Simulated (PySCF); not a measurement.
C3H6OSi, SMILES C1=COC[SiH2]1.

Coordinates come from a PBE0-D3(BJ)/def2-SVP optimisation. This is a generated structure with no PubChem entry under its InChIKey; it may be hypothetical. One conformer was computed; it need not be the lowest.

Two levels are set side by side: PBE/def2-TZVP (PySCF) and CAM-B3LYP/def2-TZVP (PySCF). Same geometry, gas phase. Differences are taken from unrounded values.

```json
[
 {"quantity": "orbital gap (eV)", "CAM-B3LYP": "9.27"},
 {"quantity": "highest occupied level (eV)", "CAM-B3LYP": "-8.00"},
 {"quantity": "lowest empty level (eV)", "CAM-B3LYP": "1.27"},
 {"quantity": "dipole moment (D)", "CAM-B3LYP": "0.23"},
 {"quantity": "mean polarisability (bohr³)", "CAM-B3LYP": "61.4"}
]
```

Problem. What does PBE give, and how far is it from CAM-B3LYP? (The exact figures need the calculation; the answer reports its results.)

Solution. 
| quantity | PBE | PBE minus CAM-B3LYP |
|---|---|---|
| orbital gap (eV) | 4.67 | -4.59 |
| highest occupied level (eV) | -5.53 | 2.46 |
| lowest empty level (eV) | -0.86 | -2.13 |
| dipole moment (D) | 0.17 | -0.05 |
| mean polarisability (bohr³) | 64.1 | 2.7 |

Without exact exchange PBE keeps part of each electron's self-repulsion, which lifts occupied levels and narrows the gap. PBE's more diffuse valence density responds more strongly to a field. Differences between two approximate levels are no errors against the true value.

Rough cost on one machine, each run with all the roots and properties that it gave: CAM-B3LYP against PBE within a factor of 2.
